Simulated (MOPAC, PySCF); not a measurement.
C₃H₇N, SMILES `[H]/N=C\CC` (C–C–C–N torsion 122°), neutral singlet in the gas phase. 

Cartesian coordinates (Å):
```xyz
11

C     -1.3177    -0.2629     0.1388
C     -0.0178    -0.2521    -0.6574
C      0.9676     0.7309    -0.1074
N      2.1407     0.5125     0.3065
H     -2.0422    -0.9481    -0.3049
H     -1.1426    -0.5751     1.1706
H     -1.7713     0.7311     0.1639
H      0.4343    -1.2486    -0.6778
H     -0.2337     0.0256    -1.6963
H      0.6100     1.7663    -0.0519
H      2.3726    -0.4796     0.2147
```
Charge 0, multiplicity 1.

All levels are single points at this geometry (PBE0-D3(BJ)/def2-TZVP); Pople sets use spherical d functions. Orbital energies aren't observables, and empty levels follow the basis.

```csv
level,HOMO (eV),LUMO (eV),gap (eV),dipole (D),"vertical IE, Delta-SCF (eV)"
PBE0-D3(BJ)/def2-TZVP in PySCF,-7.46,-0.03,7.44,2.64,–
M06-2X/6-31G* in PySCF,-8.69,1.45,10.14,2.53,–
SVWN5/6-31G* in PySCF,-5.60,-0.92,4.68,2.52,9.54
HF/STO-3G in PySCF,-9.30,8.29,17.59,2.19,–
PM6 in MOPAC,-10.25,1.00,11.25,2.89,–
PM7 in MOPAC,-10.50,0.86,11.36,3.04,–
```
